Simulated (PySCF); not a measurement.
## Does the structure fit the spectrum?

A compound C4H10ClPSi2 gives the data below (simulated from a calculation) and was assigned the structure `C[C@@H](Cl)[Si@@H](P)C#C[SiH3]`.

13C{1H} NMR (computed): δ 143.0 (C), 129.3 (CH), 25.2 (CH2), 12.6 (CH2).

1H NMR (400 MHz, computed): δ 6.00 (m, 1H), 4.24 (m, 1H), 3.89 (m, 1H), 3.75 (m, 1H), 2.35 (m, 1H), 2.15 (m, 1H), 1.72 (m, 1H), 1.25 (m, 1H), 1.05 (m, 2H).

- σ from GIAO-PBE0/pcSseg-1
- GFN2-xTB structure
- program: PySCF
- in vacuum, single conformer, relativity neglected, equivalent nuclei averaged

Scale: 1H and 13C vs TMS (reference shieldings calculated alike).

Q: Compare with the shifts computed for the proposed structure, pairing carbons in order of shift.

A: Mapped SMILES: `[CH3:1][C@@H:2]([Cl:3])[Si@@H:4]([PH2:5])[C:6]#[C:7][SiH3:8]`; H(Xn) means a hydrogen on atom n.

| atom | computed for proposal | given list | difference |
| --- | --- | --- | --- |
| C6 | 118.1 | 143.0 | -24.9 |
| C7 | 116.6 | 129.3 | -12.7 |
| C2 | 47.8 | 25.2 | +22.6 |
| C1 | 22.8 | 12.6 | +10.2 |

The rms difference is 18.7 ppm and the largest -24.9 ppm at C6 (alkyne carbon). The carbon types in order of shift don't match either: C, C, CH, CH3 for the proposal against C, CH, CH2, CH2 in the data. The proposal doesn't fit.

Q: Which isomer fits?

A: SMILES P[Si@@H]1CC(Cl)=CC[SiH2]1.

1. δC 143.0: fully substituted alkene carbon; the olefinic region.
2. δC 129.3: alkene CH; the olefinic region.
3. δH 6.00: hydrogen on an alkene CH; olefinic region.
4. δH 2.35, 2.15, 1.72, 1.25: hydrogen on an allylic sp3 CH2 bonded to Si.

Other isomers checked: C[C@@H](Cl)[Si@H](P)C#C[SiH3] (rms 19.9 ppm); C[SiH2][C@@]1(Cl)C=C[Si@H]1P (rms 22.1 ppm).

The shifts were computed for this structure.

Carbons that carry Cl, above all several Cl atoms, come out too deshielded, partly because spin–orbit coupling is missing. Splittings by 31P in the carbon and heteronuclear signals aren't shown, as no couplings were computed. Shifts are as computed. Against solution values, carbons near 30 ppm lie about +3 ppm off and those near 130 ppm about +5 ppm; carbons on Cl a further +6 ppm. Of 1309 compounds with measured shifts, 239 miss one by over three times the rms of a fit or turn the order of signals round; such compounds aren't used in these exercises. No couplings were computed; multiplicities are counted from neighbouring protons, with m where these are inequivalent, close in shift, in a saturated or five-membered ring or joined by F or P, and br s for small geminal =CH2 splittings.

Time and hardware: 4 timed runs behind this (PBE0/pcSseg-1 NMR shielding; inputs of 18 atoms) took 47 to 50 s of wall time each, on one thread of Arm Neoverse V1. The hosts were shared, so the times are rough.
